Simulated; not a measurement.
Results of a calculation; reference values are marked as such.
Species: Mc. Configuration: [Rn] 5f14 6d10 7s2 7p3 (a chosen configuration; the ground configuration is not known).

Code: a radial shooting solver on a logarithmic mesh with Libxc functionals. Model: non-relativistic Kohn-Sham, PBE, spin-polarised, spherical densities, point nucleus; open shells are filled with parallel spins first (spin-orbit coupling, left out, can overturn this in heavy ions); relativity is left out, which matters for an element this heavy.

Energy parts (eV):
part                       energy
total                 -1186131.40
kinetic                1185944.02
electron-nucleus      -2808868.01
Hartree                 453822.58
exchange-correlation    -17030.00

Orbitals (lengths in bohr, moments of r in powers of bohr):
\begin{tabular}{lrrr}
orbital & occ. & eigenvalue (eV) & <r^4> \\ \hline
1s up & 1 & -159668.8 & 1.332e-07 \\
1s down & 1 & -159668.8 & 1.332e-07 \\
2s up & 1 & -28992.52 & 0.00002012 \\
2s down & 1 & -28992.52 & 0.00002012 \\
2p up & 3 & -28253.06 & 0.00001232 \\
2p down & 3 & -28253.05 & 0.00001232 \\
3s up & 1 & -7892.757 & 0.0006045 \\
3s down & 1 & -7892.748 & 0.0006045 \\
3p up & 3 & -7512.942 & 0.0005131 \\
3p down & 3 & -7512.929 & 0.0005131 \\
3d up & 5 & -6802.619 & 0.0003130 \\
3d down & 5 & -6802.607 & 0.0003130 \\
4s up & 1 & -2270.235 & 0.009989 \\
4s down & 1 & -2270.219 & 0.009989 \\
4p up & 3 & -2081.445 & 0.009826 \\
4p down & 3 & -2081.428 & 0.009826 \\
4d up & 5 & -1726.092 & 0.009166 \\
4d down & 5 & -1726.075 & 0.009166 \\
4f up & 7 & -1224.490 & 0.007179 \\
4f down & 7 & -1224.474 & 0.007179 \\
5s up & 1 & -578.5671 & 0.1365 \\
5s down & 1 & -578.5365 & 0.1365 \\
5p up & 3 & -494.5141 & 0.1513 \\
5p down & 3 & -494.4817 & 0.1513 \\
5d up & 5 & -340.9435 & 0.1916 \\
5d down & 5 & -340.9067 & 0.1915 \\
5f up & 7 & -141.7263 & 0.3337 \\
5f down & 7 & -141.6777 & 0.3336 \\
6s up & 1 & -104.8824 & 2.398 \\
6s down & 1 & -104.7906 & 2.392 \\
6p up & 3 & -75.5718 & 3.270 \\
6p down & 3 & -75.4716 & 3.247 \\
6d up & 5 & -28.1889 & 8.375 \\
6d down & 5 & -27.9504 & 8.002 \\
7s up & 1 & -10.6911 & 105.9 \\
7s down & 1 & -9.1815 & 105.4 \\
7p up & 3 & -5.0902 & 258.2 \\
7p down & 0 & -3.4933 & 300.5 \\
\end{tabular}

The highest occupied level is 7p up at -5.090 eV. The spin density at the nucleus is -1.958 e/bohr^3 (1s -0.079, 2s 0.012, 3s 0.022, 4s 0.004, 5s 0.008, 6s 0.044, 7s -1.970). The density falls to 0.001 e/bohr^3 at r = 5.08 bohr. Summed over all electrons, <r^2> = 104.7 bohr^2, which gives a Langevin (diamagnetic) susceptibility term of -82.9 x 10^-6 cm^3/mol. Virial ratio -V/T = 2.00016. Spin moment in Bohr magnetons: 3.

Run time: the calculation behind this took 0.27 s (wall time) on one thread (processor not recorded).
